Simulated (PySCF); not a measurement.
C4H13FGaN (SMILES CNC.[CH3][Ga]([CH3])[F]), singlet, at a GFN2-xTB geometry (such geometries of metal compounds can be far from the true shape); CASSCF(4,5)/STO-3G run with PySCF.

Input for PySCF:
```python
from pyscf import gto, scf, mcscf
import numpy

mol = gto.M(
    atom='''
Ga    0.45908683   -0.22536535   -0.53822339
F     1.55181827    1.14780906   -0.15294667
C     1.08100666   -1.95741568    0.32832467
H     0.24420195   -2.56510612    0.67643962
H     1.73311513   -1.74788604    1.17803503
H     1.64774071   -2.56263805   -0.38209790
C    -0.49084771    0.10588933   -2.30855749
H    -1.36410845   -0.53279080   -2.44712507
H     0.18687609   -0.08407986   -3.14326879
H    -0.80910268    1.14857349   -2.38189699
C    -0.44405350    0.50659343    2.30125709
N    -0.94648306    0.69306634    0.94554421
C    -2.36428328    0.38526813    0.83347405
H    -0.97077585    1.13775679    3.02510360
H    -0.56519817   -0.53889375    2.58605083
H     0.61882040    0.74945390    2.31156820
H    -0.80303186    1.67331700    0.69818792
H    -2.96998753    0.98460369    1.52284755
H    -2.51717909   -0.67056942    1.05971026
H    -2.69497871    0.57082788   -0.18790839
''',
    basis='sto-3g',
    verbose=4,
)

mf = scf.RHF(mol)
mf.kernel()
mc = mcscf.CASSCF(mf, 5, 4)
mc.fix_spin_(ss=0.0)
mc.kernel()
occ = numpy.linalg.eigvalsh(mc.fcisolver.make_rdm1(mc.ci, mc.ncas, mc.nelecas))[::-1]
ss = mc.fcisolver.spin_square(mc.ci, mc.ncas, mc.nelecas)[0]
print('natural occupations', occ.round(4), ' <S^2>', round(ss, 4))
```

**Question.** Write the output that PySCF gives for this input, abridged.

**Answer.** 
```
PySCF version 2.14.0

[INPUT] verbose = 4
[INPUT] num. atoms = 20
[INPUT] num. electrons = 84
[INPUT] charge = 0
[INPUT] spin (= nelec alpha-beta = 2S) = 0
[INPUT] symmetry False subgroup None
[INPUT] Mole.unit = angstrom
[INPUT] Symbol           X                Y                Z      unit          X                Y                Z       unit  Magmom
[...]
nuclear repulsion = 605.647605388633
number of shells = 39
number of NR pGTOs = 183
number of NR cGTOs = 61
basis = sto-3g
ecp = {}

******** <class 'pyscf.scf.hf.RHF'> ********
method = RHF
initial guess = minao
damping factor = 0
level_shift factor = 0
DIIS = <class 'pyscf.scf.diis.CDIIS'>
diis_start_cycle = 1
diis_space = 8
diis_damp = 0
SCF conv_tol = 1e-09
SCF conv_tol_grad = None
SCF max_cycles = 50
direct_scf = True
direct_scf_tol = 1e-13
Set gradient conv threshold to 3.16228e-05
Initial guess from minao.
init E= -2207.75698501895
[...]
cycle= 1 E= -2209.65925744129  delta_E= -1.9  |g|= 0.628  |ddm|= 4.91
[...]
cycle= 2 E= -2209.87749570505  delta_E= -0.218  |g|= 0.134  |ddm|= 1.39
[...]
cycle= 3 E= -2209.88666470719  delta_E= -0.00917  |g|= 0.0394  |ddm|= 0.274
[...]
cycle= 4 E= -2209.88769944804  delta_E= -0.00103  |g|= 0.014  |ddm|= 0.0947
[...]
cycle= 5 E= -2209.88786341941  delta_E= -0.000164  |g|= 0.00453  |ddm|= 0.0408
[...]
cycle= 6 E= -2209.88789269805  delta_E= -2.93e-05  |g|= 0.00223  |ddm|= 0.0178
[...]
cycle= 7 E= -2209.88790240472  delta_E= -9.71e-06  |g|= 0.0012  |ddm|= 0.0116
[...]
cycle= 8 E= -2209.88790646465  delta_E= -4.06e-06  |g|= 0.000423  |ddm|= 0.0103
[...]
cycle= 9 E= -2209.88790691601  delta_E= -4.51e-07  |g|= 0.000151  |ddm|= 0.00356
[...]
cycle= 10 E= -2209.88790696093  delta_E= -4.49e-08  |g|= 5.51e-05  |ddm|= 0.0011
[...]
cycle= 11 E= -2209.88790696584  delta_E= -4.91e-09  |g|= 1.85e-05  |ddm|= 0.000331
[...]
cycle= 12 E= -2209.88790696653  delta_E= -6.86e-10  |g|= 8.62e-06  |ddm|= 0.000112
[...]
Extra cycle  E= -2209.88790696664  delta_E= -1.15e-10  |g|= 6.33e-06  |ddm|= 2.86e-05
converged SCF energy = -2209.88790696664

******** <class 'pyscf.mcscf.mc1step.CASSCF'> ********
CAS (2e+2e, 5o), ncore = 40, nvir = 16
max_cycle_macro = 50
max_cycle_micro = 4
conv_tol = 1e-07
conv_tol_grad = None
orbital rotation max_stepsize = 0.02
orbital rotation threshold for CI restart = 0.01
augmented hessian ah_max_cycle = 30
augmented hessian ah_conv_tol = 1e-12
augmented hessian ah_linear dependence = 1e-14
augmented hessian ah_level shift = 1e-08
augmented hessian ah_start_tol = 2.5
augmented hessian ah_start_cycle = 3
augmented hessian ah_grad_trust_region = 3
kf_trust_region = 3
kf_interval = 4
ci_response_space = 4
ci_grad_trust_region = 3
with_dep4 0
natorb = False
canonicalization = True
sorting_mo_energy = False
ao2mo_level = 2
internal_rotation = False
******** <class 'pyscf.fci.addons.SpinPenaltyFCISolver'> ********
max. cycles = 50
conv_tol = 1e-08
davidson only = True
linear dependence = 1e-12
level shift = 0.001
max iter space = 12
nroots = 1
pspace_size = 400
spin = None
CASCI E = -2209.89430140571  S^2 = 0.0000000
Set conv_tol_grad to 0.000316228
macro iter   1 ( 21 JK    4 micro), CASSCF E = -2209.89928504907  dE = -4.98364336e-03  S^2 = 0.0000000
               |grad[o]|=0.0353  |grad[c]|=0.146  |ddm|=0.0532  |maxRot[o]|=0.303
macro iter   2 ( 21 JK    4 micro), CASSCF E = -2209.90193949908  dE = -2.65445001e-03  S^2 = 0.0000000
               |grad[o]|=0.0433  |grad[c]|=0.0339  |ddm|=0.042  |maxRot[o]|=0.0758
macro iter   3 ( 21 JK    4 micro), CASSCF E = -2209.90328274638  dE = -1.34324730e-03  S^2 = 0.0000000
               |grad[o]|=0.0337  |grad[c]|=0.0328  |ddm|=0.0132  |maxRot[o]|=0.068
macro iter   4 ( 21 JK    4 micro), CASSCF E = -2209.90396249035  dE = -6.79743976e-04  S^2 = 0.0000000
               |grad[o]|=0.0264  |grad[c]|=0.0229  |ddm|=0.0318  |maxRot[o]|=0.0428
macro iter   5 ( 21 JK    4 micro), CASSCF E = -2209.90418183753  dE = -2.19347175e-04  S^2 = 0.0000000
[...]
macro iter  32 ( 21 JK    4 micro), CASSCF E = -2209.90460434001  dE =  7.73764395e-05  S^2 = 0.0000000
               |grad[o]|=0.00547  |grad[c]|=0.013  |ddm|=0.0466  |maxRot[o]|=0.0117
macro iter  33 ( 17 JK    4 micro), CASSCF E = -2209.90478265927  dE = -1.78319250e-04  S^2 = 0.0000000
               |grad[o]|=0.00662  |grad[c]|=0.00191  |ddm|=0.00275  |maxRot[o]|=0.0232
macro iter  34 ( 12 JK    3 micro), CASSCF E = -2209.90482074091  dE = -3.80816482e-05  S^2 = 0.0000000
               |grad[o]|=0.00568  |grad[c]|=0.00034  |ddm|=0.00191  |maxRot[o]|=0.00508
macro iter  35 ( 21 JK    4 micro), CASSCF E = -2209.90481875064  dE =  1.99027545e-06  S^2 = 0.0000000
               |grad[o]|=0.00522  |grad[c]|=0.00893  |ddm|=0.0306  |maxRot[o]|=0.0103
macro iter  36 ( 17 JK    4 micro), CASSCF E = -2209.90504569569  dE = -2.26945055e-04  S^2 = 0.0000000
               |grad[o]|=0.00518  |grad[c]|=0.00653  |ddm|=0.0244  |maxRot[o]|=0.0481
macro iter  37 ( 12 JK    3 micro), CASSCF E = -2209.90508017899  dE = -3.44832933e-05  S^2 = 0.0000000
               |grad[o]|=0.0046  |grad[c]|=0.000201  |ddm|=0.00128  |maxRot[o]|=0.0346
macro iter  38 ( 21 JK    4 micro), CASSCF E = -2209.90506240535  dE =  1.77736383e-05  S^2 = 0.0000000
               |grad[o]|=0.00402  |grad[c]|=0.00814  |ddm|=0.0292  |maxRot[o]|=0.0194
macro iter  39 ( 21 JK    4 micro), CASSCF E = -2209.90521157022  dE = -1.49164870e-04  S^2 = 0.0000000
               |grad[o]|=0.00432  |grad[c]|=0.00223  |ddm|=0.00784  |maxRot[o]|=0.0388
macro iter  40 ( 21 JK    4 micro), CASSCF E = -2209.90522676567  dE = -1.51954550e-05  S^2 = 0.0000000
               |grad[o]|=0.00342  |grad[c]|=0.00373  |ddm|=0.0122  |maxRot[o]|=0.0171
macro iter  41 (  7 JK    2 micro), CASSCF E = -2209.90534209417  dE = -1.15328495e-04  S^2 = 0.0000000
               |grad[o]|=0.00284  |grad[c]|=0.00567  |ddm|=0.0251  |maxRot[o]|=0.047
macro iter  42 (  6 JK    2 micro), CASSCF E = -2209.90539728112  dE = -5.51869530e-05  S^2 = 0.0000000
               |grad[o]|=0.00189  |grad[c]|=0.00437  |ddm|=0.0202  |maxRot[o]|=0.041
macro iter  43 ( 16 JK    4 micro), CASSCF E = -2209.90533010178  dE =  6.71793400e-05  S^2 = 0.0000000
               |grad[o]|=0.00112  |grad[c]|=0.00332  |ddm|=0.00349  |maxRot[o]|=0.0785
macro iter  44 ( 21 JK    4 micro), CASSCF E = -2209.90537129986  dE = -4.11980768e-05  S^2 = 0.0000000
               |grad[o]|=0.00158  |grad[c]|=0.00366  |ddm|=0.00631  |maxRot[o]|=0.0483
macro iter  45 (  7 JK    2 micro), CASSCF E = -2209.90540588206  dE = -3.45822064e-05  S^2 = 0.0000000
               |grad[o]|=0.000872  |grad[c]|=0.00393  |ddm|=0.0166  |maxRot[o]|=0.0365
macro iter  46 ( 17 JK    4 micro), CASSCF E = -2209.90541057732  dE = -4.69525548e-06  S^2 = 0.0000000
               |grad[o]|=0.000569  |grad[c]|=0.000332  |ddm|=0.00395  |maxRot[o]|=0.0166
macro iter  47 ( 19 JK    4 micro), CASSCF E = -2209.90541671940  dE = -6.14207738e-06  S^2 = 0.0000000
               |grad[o]|=0.000594  |grad[c]|=0.00062  |ddm|=0.0029  |maxRot[o]|=0.101
macro iter  48 ( 21 JK    4 micro), CASSCF E = -2209.90545791417  dE = -4.11947749e-05  S^2 = 0.0000000
               |grad[o]|=0.000698  |grad[c]|=0.00233  |ddm|=0.0114  |maxRot[o]|=0.282
macro iter  49 ( 17 JK    4 micro), CASSCF E = -2209.90550345192  dE = -4.55377440e-05  S^2 = 0.0000000
               |grad[o]|=0.00171  |grad[c]|=0.00156  |ddm|=0.00515  |maxRot[o]|=0.182
macro iter  50 ( 16 JK    4 micro), CASSCF E = -2209.90551461200  dE = -1.11600834e-05  S^2 = 0.0000000
               |grad[o]|=0.00225  |grad[c]|=0.00239  |ddm|=0.013  |maxRot[o]|=0.0354
1-step CASSCF not converged,  50 macro (948 JK 191 micro) steps
CASSCF canonicalization
Density matrix diagonal elements [1.9472267  1.95934275 0.04195939 0.04033312 0.01113805]
CASSCF energy = -2209.90551461200
CASCI E = -2209.90551461200  E(CI) = -7.40992874211088  S^2 = 0.0000000
natural occupations [1.9713e+00 1.9651e+00 3.4700e-02 2.8600e-02 3.0000e-04]  <S^2> 0.0
```

The run did not converge; its last values are not results.
